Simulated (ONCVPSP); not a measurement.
# Which change was made? (Ac, ONCV)

| Item | Value |
| --- | --- |
| Element | Ac (Z = 89) |
| Generator | ONCVPSP 4.0.1 |
| Type | optimised norm-conserving Vanderbilt (ONCV) |
| Functional | PBE |
| Relativity | scalar-relativistic |
| Frozen core | [Xe] 4f14 5d10 |
| Valence charge | 11 |
| Reference configuration | 6s2 6p6 6d1 7s1.5 (charge +0.5) |
| Partial waves | 6s+7s: rc 2.15 bohr, ncon 3, nbas 8, qcut 5 1/bohr, 2 projectors; 6p: rc 2.05 bohr, ncon 3, nbas 8, qcut 4.6 1/bohr, 2 projectors, debl 0.8 Ha; 6d: rc 3.55 bohr, ncon 4, nbas 8, qcut 4.2 1/bohr, 1 projector; f scattering state at 0.33 Ha: rc 2.70 bohr, ncon 4, nbas 9, qcut 4.3 1/bohr, 2 projectors, debl 3.4 Ha |
| Local potential | polynomial inside 1.65 bohr (lpopt 5, dvloc0 0 Ha) |
| Core correction | polynomial model core, fcfact 0.15 |

In the p channel the program set the typed energies aside and used -0.841, 0.250 Ha. In the f channel the program set the typed energies aside and used -0.097, 3.303 Ha.

Cutoffs, loose and tight: the cutoffs (Ha) at which the residual kinetic energy of the hardest occupied pseudo-wave falls to 1 and 0.1 mHa per electron. They do not see the model core or the augmentation charge, which bear on the density cutoff. Test errors are all-electron minus pseudo excitation energies from the reference, over the configurations 6s2 6p6 6d1 7s2; 6s2 6p6 6d1 7s1; 6s2 6p6 6d1 7s0; 6s2 6p6 6d0 7s0; variants that change the core or the reference have their own tests.

The base gives: outcome: generated, projector energies reset by the program; cutoff, loose: 9.5 Ha; cutoff, tight: 24 Ha; bound ghosts: s; GHOST(+) flags above zero: p; largest test error (meV): -8.0.

Task: After one change the result is: outcome: generated, projector energies reset by the program; cutoff, loose: 7.6 Ha; cutoff, tight: 9.2 Ha; bound ghosts: none; GHOST(+) flags above zero: s; largest test error (meV): -6.9. Which change was it?
A. all radii but the core radius scaled by about 1.26 (s 2.70, p 2.58, d 4.46, f 3.40 bohr); local potential polynomial inside 2.08 bohr (lpopt 5, dvloc0 0 Ha)
B. all radii but the core radius scaled by about 0.77 (s 1.66, p 1.58, d 2.72, f 2.08 bohr); local potential polynomial inside 1.26 bohr (lpopt 5, dvloc0 0 Ha)
C. all radii but the core radius scaled by about 1.07 (s 2.30, p 2.20, d 3.80, f 2.88 bohr); local potential polynomial inside 1.76 bohr (lpopt 5, dvloc0 0 Ha)

Result: A. The others give: all radii but the core radius scaled by about 1.07 (s 2.30, p 2.20, d 3.80, f 2.88 bohr); local potential polynomial inside 1.76 bohr (lpopt 5, dvloc0 0 Ha) → outcome: generated, projector energies reset by the program; cutoff, loose: 8.9 Ha; cutoff, tight: 12 Ha; bound ghosts: none; GHOST(+) flags above zero: s, p; largest test error (meV): -8.9 | all radii but the core radius scaled by about 0.77 (s 1.66, p 1.58, d 2.72, f 2.08 bohr); local potential polynomial inside 1.26 bohr (lpopt 5, dvloc0 0 Ha) → outcome: failed: ERROR pspot: first pseudo wave function has node, program will stop.

Timing: 4 timed runs behind this (1 unconverged or failed) lasted 0.27 to 7 s of wall time each, on one thread (processor not recorded).
